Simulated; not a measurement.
Reactions of CH₄F₂SSn, SMILES `C[S][SnH]([F])[F]`.

Program: an electronic-structure code. Geometries: PBE0-D4/def2-TZVP. ΔE: electronic, gas phase. CBS: MP2 limit from def2 TZ/QZ plus the TZ coupled-cluster correction, frozen cores. This one scheme is used for every species, atoms too. No spin–orbit coupling; open shells (•) take unrestricted orbitals. Spin–orbit coupling would lower the free atoms: a little for C, F, S; strongly for Sn. Elements past krypton have def2 core potentials. Bonds to I, Sn are less sure, by a few kJ/mol each and by 10 to 20 or more in all where they break to atoms, as the def2 sets lack core-valence functions. Each species was taken in one conformer, which may not be the lowest.

```
                                                              reaction  CCSD(T)/CBS(def2) (kJ/mol)
                `C[S][SnH]([F])[F]` + H–F → `[F][SnH]([F])[F]` + CH₃SH                          21
                `C[S][SnH]([F])[F]` + HCl → `C[S][SnH]([F])[Cl]` + H–F                         -37
        `C[S][SnH]([F])[F]` + `N=C=O` → `O=C=[N][SnH]([F])[F]` + CH₃SH                          22
                             `C[S][SnH]([F])[F]` → `C[S][Sn][F]` + H–F                          19
                 `C[S][SnH]([F])[F]` + HI → `[F][SnH]([F])[I]` + CH₃SH                         -42
                     `C[S][SnH]([F])[F]` → C• + 2 F• + 4 H• + S• + Sn•                           ?
                            `C[S][SnH]([F])[F]` → `[F][Sn][F]` + CH₃SH                          12
                     `C[S][SnH]([F])[F]` + H₂ → `[F][SnH2][F]` + CH₃SH                           ?
`C[S][SnH]([F])[F]` + `OC(F)(F)F` → `[F][SnH]([F])[O]C(F)(F)F` + CH₃SH                           ?
```

(1) Fill in the missing values. (Best estimate.)

Largest T1 diagnostic: 0.018, for `N=C=O`.

Results:

(1) Computed: `C[S][SnH]([F])[F]` → C• + 2 F• + 4 H• + S• + Sn•: +3029.5 kJ/mol; `C[S][SnH]([F])[F]` + H₂ → `[F][SnH2][F]` + CH₃SH: +51.6 kJ/mol; `C[S][SnH]([F])[F]` + `OC(F)(F)F` → `[F][SnH]([F])[O]C(F)(F)F` + CH₃SH: +40.6 kJ/mol.

Wall-clock times of runs on species here (2 to 9 atoms): PBE0-D4/def2-TZVP relaxation (16 runs), 0.15 to 89 s each on 2 to 4 threads, plus one NVIDIA H100 GPU for 3 of the runs; PBE0-D4/def2-TZVP vibrational analysis (15 runs), 0.15 s to 2.5 min each on 2 to 4 threads, plus one NVIDIA H100 GPU for 2 of the runs. They ran on various AMD EPYC, Arm Neoverse and Intel Xeon processors (where recorded). Some hosts and some GPUs were shared, and the program was a development build.
